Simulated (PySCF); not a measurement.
C4H4Si.
Structure used (PBE0-D3(BJ)/def2-TZVP), in Å, numbered top down from 1:
```
atom  x, y, z in Å
C1     3.263    0.903   -0.512
C2     2.119    0.564   -0.337
C3     0.828    0.181   -0.138
C4    -0.324   -0.161    0.038
Si5   -2.048   -0.677    0.308
H6     4.272    1.202   -0.667
H7    -2.638    0.143    1.394
H8    -2.818   -0.480   -0.944
H9    -2.073   -2.110    0.693
```

Level of theory: PBE0-D3(BJ)/def2-TZVP geometry optimisation, gas phase in PySCF.

Take the most abundant isotopes and a rigid rotor. 

Task: What are A, B and C (MHz)?

Result: Ia = 5.93, Ib = 386.39, Ic = 386.39 u·Å²; 505379 MHz·u·Å²/I gives A = 85174, B = 1308, C = 1308 MHz.

Task: What kind of rotor is it?

Result: A prolate symmetric top, as the point group C3v requires two equal moments. Ray's parameter κ = (2B − A − C)/(A − C) = -1.000; −1 is the prolate and +1 the oblate limit.

Task: Where do the R-branch lines fall?

Result: The dipole of 0.46 D lies along the symmetry axis, so ΔK = 0 and J+1 ← J falls at 2B(J+1) for every K: 2.62 GHz, 5.23 GHz, 7.85 GHz, 10.46 GHz, 13.08 GHz for J = 0 to 4.

Task: Estimate the classical rotational partition function at 50 K, 100 K and 500 K.

Result: Point group C3v, symmetry number σ = 3; q = (√π/σ)·√((kT/h)³/(ABC)), k/h = 20836.6 MHz/K: 1650 at 50 K, 4660 at 100 K, 52000 at 500 K.

Stationary, but not proved a minimum. Zero-point vibration and centrifugal distortion are left out.

Run time: the PBE0-D3(BJ)/def2-TZVP geometry optimisation behind this (9 atoms in its input) took 30 s of wall time on one thread of Intel Xeon Platinum 8488C, with a peak memory of 0.73 GiB. The host was shared with other jobs, which can slow a run.
